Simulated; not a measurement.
Relaxations of different proposals for one formula. Os(O)4, drawn as [O]=[Os](=[O])(=[O])=[O]. Multiplicity 1 throughout.

Atoms are numbered as in this geometry, which each start damages in one way:

```xyz
5

Os    -0.0004    -0.0001    -0.0001
O      1.1381     0.6541    -0.9483
O      0.7066    -0.8261     1.2002
O     -0.9216    -1.0035    -0.8766
O     -0.9227     1.1757     0.6247
```
Charge 0, spin multiplicity 1.

Calculation: PBE-D3(BJ)/def2-TZVP with def2 ECPs, restricted.

|  | start | first stationary point | final structure | point group | ΔE (kcal/mol) |
|---|---|---|---|---|---|
| A | bond Os1-O5 stretched by 0.9 A | minimum | same bonds | Td | 0.0 |
| B | positions of Os1 and O4 exchanged | minimum | formed O–O (bonds: 1 O–O, 4 O–Os) | C2v | 61.8 |
| C | every atom displaced at random, sigma 0.10 A | minimum | same bonds | Td | 0.0 |
| D | all coordinates scaled by 0.88 | minimum | same bonds | Td | 0.0 |
| E | every atom displaced at random, sigma 0.40 A | minimum | formed O–O (bonds: 1 O–O, 4 O–Os) | C2v | 61.8 |
| F | all coordinates scaled by 1.25 | minimum | same bonds | Td | 0.0 |
| G | positions of Os1 and O2 exchanged | minimum | formed O–O (bonds: 1 O–O, 4 O–Os) | C2v | 61.8 |
| H | bond Os1-O4 stretched by 0.9 A | minimum | same bonds | Td | 0.0 |

ΔE is the electronic energy of the final structure above the lowest one found. Bonds are judged by distance (1.2 times the sum of covalent radii, 1.32 for bridging hydrogen, 1.5 where pieces are held stiffly; atoms across a flat four-ring of two O, N, S or halogen bridges, and doubly bridged s-block atoms, are not joined). These are local relaxations, not a global search.
Spin–orbit coupling is left out, which matters for heavy atoms.
